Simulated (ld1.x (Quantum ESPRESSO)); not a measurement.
# neptunium (Np) PAW: all-electron and pseudo phase curves

ld1.x (Quantum ESPRESSO) 7.5 input, shortened:

```
&input
   title='Np', zed=93., rel=2, dft='PBE', iswitch=3,
   config='[Rn] 5f4 6d1 7s1 7p0', rel_dist='average'
 /
 &inputp
   pseudotype=3, lpaw=.true., tm=.true., lloc=-1, rcloc=3.60,
   nlcc=.true., new_core_ps=.true., rcore=1.50,
   which_augfun='BESSEL', rmatch_augfun=1.75
 /
8
7S  1  0   1.00   0.00  3.00  3.95  0.0
7S  1  0   0.00   0.40  3.00  3.95  0.0
7P  2  1   0.00   0.00  3.75  4.55  0.0
7P  2  1   0.00   0.05  3.75  4.55  0.0
6D  3  2   1.00   0.00  2.55  3.05  0.0
6D  3  2   0.00   0.05  2.55  3.05  0.0
5F  4  3   4.00   0.00  1.55  1.90  0.0
5F  4  3   0.00   1.05  1.55  1.90  0.0
 &test
   configts(1)='5f4 6d1 7s1 7p0'
 /
```

Open shells are filled in proportion to 2j + 1 (rel_dist='average').

The phase is arctan(r·u′/u) with u = r·R(r), unwrapped; energies in Ry, scanned from -3 to 5 Ry. A pole is an energy at which the radial function vanishes at the test radius. The pseudo phase is shifted by a multiple of π to meet the all-electron one at the reference energy, and phase errors are pseudo minus all-electron; the curves can meet again beyond the range given. Levels narrower than the energy grid can be missing from the lists of poles.

| channel | radius (bohr) | reference energy (Ry) | poles, all-electron | poles, pseudo | unbroken range about the reference energy with phases within 0.05 rad | phase error 1 Ry above the reference energy (rad) |
| --- | --- | --- | --- | --- | --- | --- |
| s | 4.95 | -0.69 | -0.45, 1.87 | -0.45, 1.90, 4.85 | below 1.1 | -0.000 |
| p3/2 | 4.95 | -0.38 | -2.04, 0.25, 2.89 | 0.25, 1.23, 3.15 | -2.0 to 0.9 | -0.005 |
| d3/2 | 4.95 | -0.61 | -0.53, 1.22, 4.10 | -0.53, 1.23, 4.13 | below 2.5 | +0.000 |
| d5/2 | 4.95 | -0.56 | -0.47, 1.30, 4.21 | -0.47, 1.30, 4.31 | below 2.5 | +0.000 |
| f5/2 | 4.95 | -0.80 | 0.84, 3.02 | 0.84, 3.08 | below 1.8 | +0.005 |
| f7/2 | 4.95 | -0.72 | -0.72, 0.86, 3.05 | -0.72, 0.86, 3.11 | below 1.8 | +0.003 |

The ghost test of this file was not conclusive.

Phases in the d3/2 channel:

```tsv
E (Ry)	all-electron	pseudo
-3.00	1.445	1.445
-2.52	1.432	1.432
-2.04	1.412	1.412
-1.56	1.380	1.380
-1.08	1.308	1.308
-0.60	-1.273	-1.273
-0.12	-1.941	-1.941
0.36	-3.880	-3.879
0.84	-4.600	-4.600
1.32	-4.732	-4.732
1.80	-4.836	-4.835
2.28	-5.127	-5.118
2.76	-7.436	-7.418
3.24	-7.740	-7.736
3.72	-7.817	-7.814
4.20	-7.863	-7.860
4.68	-7.905	-7.900
```

Cost: the run behind this took 2.4 s of wall time on one thread (processor not recorded).
